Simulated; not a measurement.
Program: an electronic-structure code.

Input:

```yaml
crystal:
  periodic: [false, false, false]
  atoms:
    - { symbol: B, position_ang: [-1.439968, 0.119153, -0.304675] }
    - { symbol: Cl, position_ang: [-1.737926, -1.61227, -0.93066] }
    - { symbol: H, position_ang: [-2.350654, 0.539188, 0.366863] }
    - { symbol: H, position_ang: [-0.959323, 0.852789, -1.145399] }
    - { symbol: H, position_ang: [-0.283606, -0.916426, 1.244714] }
    - { symbol: O, position_ang: [-0.165138, -0.056605, 0.782549] }
    - { symbol: Si, position_ang: [1.430923, 0.21369, 0.096316] }
    - { symbol: H, position_ang: [2.372837, -0.332074, 1.124698] }
    - { symbol: H, position_ang: [1.579502, -0.498446, -1.204417] }
    - { symbol: H, position_ang: [1.553452, 1.691001, -0.029991] }
basis:
  gaussian: { orbitals: "6-31G*" }
hamiltonian:
  xc: revpbe
neb:
  order_check: false
  images: 5
  f_tol: 0.05
  max_iterations: 8
  optimiser: fire
  climbing: true
  final_atoms:
    - { symbol: B, position_ang: [-1.25761237, 0.99302273, -0.12947356] }
    - { symbol: Cl, position_ang: [-1.26125555, -3.06838951, 0.46666703] }
    - { symbol: H, position_ang: [-2.40254369, 0.61835806, -0.06318071] }
    - { symbol: H, position_ang: [-0.95156104, 2.15109343, -0.30745318] }
    - { symbol: H, position_ang: [-0.94161484, -1.80971804, 0.28284784] }
    - { symbol: O, position_ang: [-0.27975532, 0.0349529, -0.00036206] }
    - { symbol: Si, position_ang: [1.42565608, 0.23898494, -0.05308946] }
    - { symbol: H, position_ang: [1.97476376, -0.2734212, 1.24069631] }
    - { symbol: H, position_ang: [1.9399545, -0.57494582, -1.1985358] }
  initial_path: idpp
```

Command:

```bash
$ dft run input.yaml --threads 2 --pin off --max-ram 3072MiB --backend cpu --events-out ev --progress --plain --runs-dir out
```

Q: Does this input run?

A: The program refused the input.

```
Error: invalid value for `neb.final_atoms`: lists 9 atoms but crystal.atoms has 10 — the final endpoint must contain the same atoms in the same order
```

Time and hardware: the revPBE/6-31G* path search behind this (10 atoms in its input) lasted 0.02 s of wall time on 2 threads of Intel Xeon Platinum 8488C (Sapphire Rapids). The host was shared with other jobs. The program was a development build.
